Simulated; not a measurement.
C2H9AsSi, SMILES `C[AsH]C[SiH3]` from Hartree–Fock to CCSD(T)

```xyz
13

C    -1.045    0.794   -2.003
As    0.208   -0.501   -1.210
C    -0.303   -0.264    0.684
Si    1.059   -0.759    1.867
H    -1.030    1.747   -1.475
H    -0.780    0.952   -3.049
H    -2.050    0.371   -1.961
H     1.392    0.463   -1.156
H    -0.592    0.774    0.866
H    -1.180   -0.893    0.858
H     0.582   -0.714    3.276
H     1.527   -2.140    1.572
H     2.213    0.170    1.730
```

Total charge 0; spin multiplicity 1. Correlated methods include outer-core shells of As, which these sets cover unevenly. Scalar relativity is left out up to krypton. The structure was optimised at the PBE0-D4/def2-TZVP level. It is one conformer, not always the lowest. Frozen core, restricted reference.

```json
{"basis": "def2-SVP", "HF (Eh)": "?", "MP2 corr.": "?", "CCSD corr.": "-0.69171", "(T)": "-0.02004", "CCSD(T) total": "?"}
{"basis": "def2-TZVPP", "HF (Eh)": "-2604.14379", "MP2 corr.": "?", "CCSD corr.": "?", "(T)": "-0.03100", "CCSD(T) total": "?"}
{"basis": "def2-QZVPP", "HF (Eh)": "-2604.20204", "MP2 corr.": "-1.07727", "CCSD corr.": "–", "(T)": "–", "CCSD(T) total": "–"}
```

Problem. Fill in the withheld values. (Estimate.)

Solution. The program gave: def2-SVP HF (Eh): -2603.67168; def2-SVP MP2 corr.: -0.63444; def2-SVP CCSD(T) total: -2604.38343; def2-TZVPP MP2 corr.: -0.76387; def2-TZVPP CCSD corr.: -0.81639; def2-TZVPP CCSD(T) total: -2604.99118.

Wall-clock times of runs on this molecule (13 atoms): PBE0-D4/def2-SVP single point, 1.4 s; PBE0-D4/def2-TZVPP single point, 6 s; PBE0-D4/def2-QZVPP single point, 12 s; MP2/def2-QZVPP single point, 28 s; PBE0-D4/def2-TZVP vibrational analysis, 3.7 min; CCSD(T)/def2-TZVPP single point, 4.1 min. They ran on 4 threads of virtual AMD Turin. The hosts were shared, and the program was a development build.
